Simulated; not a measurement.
Values are calculated unless marked as measured or tabulated.
Species: the berkelium ion Bk+. Configuration: [Rn] 5f9 7s1 (the NIST ground configuration).

Code: a radial shooting solver on a logarithmic mesh with Libxc functionals. Model: scalar-relativistic Kohn-Sham, Slater X-alpha with alpha = 0.743, spin-polarised, spherical densities, point nucleus; open shells are filled with parallel spins first (spin-orbit coupling, left out, can overturn this in heavy ions).

Energy parts (eV):
total: -873716.64
kinetic: 1055259.48
electron-nucleus: -2236385.60
Hartree: 322427.88
exchange: -15018.41

Orbitals (lengths in bohr, moments of r in powers of bohr; r(90%) holds 90 % of the orbital's charge):
| orbital | occ. | eigenvalue (eV) | r(90%) | <r> |
|---|---|---|---|---|
| 1s up | 1 | -132411.1 | 0.0234 | 0.01257 |
| 1s down | 1 | -132411.1 | 0.0234 | 0.01257 |
| 2s up | 1 | -25296.07 | 0.0826 | 0.05275 |
| 2s down | 1 | -25296.02 | 0.0826 | 0.05275 |
| 2p up | 3 | -20580.40 | 0.0819 | 0.04997 |
| 2p down | 3 | -20580.36 | 0.0819 | 0.04997 |
| 3s up | 1 | -6503.225 | 0.200 | 0.1363 |
| 3s down | 1 | -6502.547 | 0.200 | 0.1363 |
| 3p up | 3 | -5211.517 | 0.212 | 0.1419 |
| 3p down | 3 | -5210.809 | 0.212 | 0.1418 |
| 3d up | 5 | -4188.375 | 0.200 | 0.1294 |
| 3d down | 5 | -4187.801 | 0.200 | 0.1293 |
| 4s up | 1 | -1712.870 | 0.419 | 0.2933 |
| 4s down | 1 | -1712.361 | 0.419 | 0.2933 |
| 4p up | 3 | -1291.929 | 0.459 | 0.3185 |
| 4p down | 3 | -1291.452 | 0.459 | 0.3185 |
| 4d up | 5 | -902.5433 | 0.486 | 0.3294 |
| 4d down | 5 | -902.0159 | 0.486 | 0.3293 |
| 4f up | 7 | -501.0772 | 0.493 | 0.3207 |
| 4f down | 7 | -500.3463 | 0.493 | 0.3206 |
| 5s up | 1 | -394.7059 | 0.845 | 0.5997 |
| 5s down | 1 | -392.3721 | 0.844 | 0.5986 |
| 5p up | 3 | -261.0454 | 0.965 | 0.6788 |
| 5p down | 3 | -258.1177 | 0.962 | 0.6772 |
| 5d up | 5 | -129.9600 | 1.14 | 0.7880 |
| 5d down | 5 | -126.5330 | 1.14 | 0.7861 |
| 6s up | 1 | -62.5613 | 1.88 | 1.319 |
| 6s down | 1 | -59.2448 | 1.89 | 1.329 |
| 6p up | 3 | -31.3008 | 2.42 | 1.668 |
| 6p down | 3 | -28.6701 | 2.45 | 1.686 |
| 5f up | 7 | -11.6554 | 1.96 | 1.210 |
| 7s up | 1 | -9.7686 | 5.12 | 3.549 |
| 5f down | 2 | -8.2233 | 2.04 | 1.242 |
| 7s down | 0 | -7.6522 | 5.30 | 3.619 |

The highest occupied level is 5f down at -8.223 eV. The density falls to 0.001 e/bohr^3 at r = 4.41 bohr.

The calculation behind this needed 0.39 s (wall time) on one thread (processor not recorded).
